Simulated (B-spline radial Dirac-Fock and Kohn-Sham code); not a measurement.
# Dipole and non-dipole photoemission parameters of Sg⁶⁺ 4d3/2

System: seaborgium as Sg⁶⁺, [Rn] 5f14 (predicted ground configuration); threshold 1404.7 eV (orbital energy of the model). Level of theory: Dirac-Hartree-Slater photoionisation with a Latter tail; cross sections with all multipoles, angular parameters from the dipole term and its interference with E2; a B-spline atomic structure program.

For linearly polarised light dσ/dΩ = σ/(4π) [1 + β P₂(cos θ) + (δ + γ cos²θ) sin θ cos φ], with θ from the polarisation vector and φ the angle between the beam and the projection of the electron momentum on the plane normal to the polarisation.

| hν (eV) | σ (kb) | β | γ | δ |
| --- | --- | --- | --- | --- |
| 1950 | 135 | 0.229 | 0.159 | 0.147 |
| 2000 | 131 | 0.280 | 0.174 | 0.131 |
| 2580 | 92.5 | 0.694 | 0.123 | 0.031 |
| 2984.4 | ? | ? | ? | ? |
| 3210 | 64.3 | 0.939 | -0.005 | 0.011 |
| 3510 | 54.6 | 1.018 | -0.044 | 0.012 |
| 5414.7 | 22.2 | 1.282 | -0.016 | 0.046 |
| 7750 | 9.42 | 1.396 | 0.296 | 0.084 |
| 8047.8 | 8.56 | 1.403 | 0.343 | 0.088 |
| 9251.7 | 5.96 | 1.425 | 0.535 | 0.103 |
| 12500 | 2.62 | 1.444 | 1.040 | 0.134 |

Q: Give the values at Ag Lα (2984.4 eV).

A: σ = 73.1 kb, β = 0.866, γ = 0.035, δ = 0.013.

Values without a named source are computed, but for edge energies of neutral atoms, which are taken from tables.
